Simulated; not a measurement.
Consider the cleavage of the Ge–Ga bond: `[Cl][Ga]([Cl])[GeH3]` + `NC(=O)S` → `O=C(S)[NH][GeH3]` + `[Cl][GaH][Cl]`.

Isolated molecules relaxed with PBE0-D4/def2-TZVP; ΔE leaves out vibrations. CCSD(T)/CBS adds triple-zeta CCSD(T) − MP2 to the extrapolated MP2 energy (def2 sets, frozen cores). DFT in def2-TZVPP. HSE06 is defined as in plane-wave codes. For Ga, Ge outer-core shells are correlated without core-valence functions, which leaves a few kJ/mol of doubt a bond. Scalar relativity is left out up to krypton. Each species was taken in one conformer, which may not be the lowest.

`[Cl][Ga]([Cl])[GeH3]`:

Cartesian coordinates in Å:
```
Cl -1.150 0.074 -2.790
Ga -0.933 0.497 -0.701
Cl -2.448 1.795 0.074
Ge 0.856 -0.437 0.648
H 0.975 0.336 1.966
H 2.174 -0.357 -0.134
H 0.526 -1.908 0.938
```

`NC(=O)S`:

Cartesian coordinates in Å:
```
N -0.673 0.115 0.601
C -0.140 -0.421 -0.527
O -0.739 -1.134 -1.287
S 1.582 -0.047 -0.858
H -0.231 0.877 1.079
H -1.666 -0.004 0.717
H 1.866 0.615 0.275
```

`O=C(S)[NH][GeH3]`:

Cartesian coordinates in Å:
```
O -0.008 -0.261 -1.668
C 0.726 -0.345 -0.711
S 2.427 -0.909 -0.828
N 0.345 -0.024 0.544
Ge -1.403 0.577 0.806
H 2.351 -1.095 -2.153
H 1.012 -0.120 1.292
H -1.612 1.867 0.011
H -1.461 0.833 2.319
H -2.378 -0.525 0.388
```

`[Cl][GaH][Cl]`:

```xyz
4

Cl   -0.414   -1.971   -0.288
Ga    0.159    0.044    0.082
Cl   -1.237    1.514   -0.564
H     1.492    0.413    0.770
```

```json
{"level": "PBE-D4", "ΔE (eV)": "0.38"}
{"level": "r2SCANh-D4", "ΔE (eV)": "0.28"}
{"level": "HSE06-D4", "ΔE (eV)": "0.35"}
{"level": "revPBE", "ΔE (eV)": "0.41"}
{"level": "HSE06", "ΔE (eV)": "0.35"}
{"level": "LC-ωPBE", "ΔE (eV)": "0.23"}
{"level": "MP2/def2-SVP", "ΔE (eV)": "0.07"}
{"level": "CCSD(T)/def2-TZVPP", "ΔE (eV)": "0.19"}
```

(1) What does CCSD(T)/CBS give? (An estimate is asked.)

Largest T1 diagnostic among the species: 0.015.

## Answers

(1) The program gave: +0.23 eV. The listed levels differ from it by 0.15, 0.05, 0.12, 0.18, 0.12, 0.00, -0.16, -0.04 eV.

From PBE to PBE0 (25 % exact exchange), in def2-TZVPP and without D4, ΔE moves by −0.05 eV. At CCSD(T), def2-SVP lies −0.12 eV from the extrapolated value and def2-TZVPP −0.04 eV.

CCSD(T)/CBS has its own doubt, a few kJ/mol and more with outer-core shells, so smaller differences from it don't rank the levels.

Wall times of runs on species here (4 to 10 atoms): LC-wPBE/def2-TZVPP single point (3 runs), 1.1 to 4 s each; CCSD(T)/def2-SVP single point (4 runs), 1.6 to 13 s each; PBE0-D4/def2-TZVPP single point (4 runs), 1.4 to 4.1 s each; r2SCANh-D4/def2-TZVPP single point (4 runs), 2.1 to 9.5 s each; PBE0-D4/def2-TZVP relaxation (4 runs), 11 to 35 s each; PBE0-D4/def2-TZVP vibrational analysis (4 runs), 42 s to 3.6 min each. They ran on 2 to 4 threads of various AMD EPYC and Arm Neoverse processors (where recorded). Some hosts were shared, and the program was a development build.
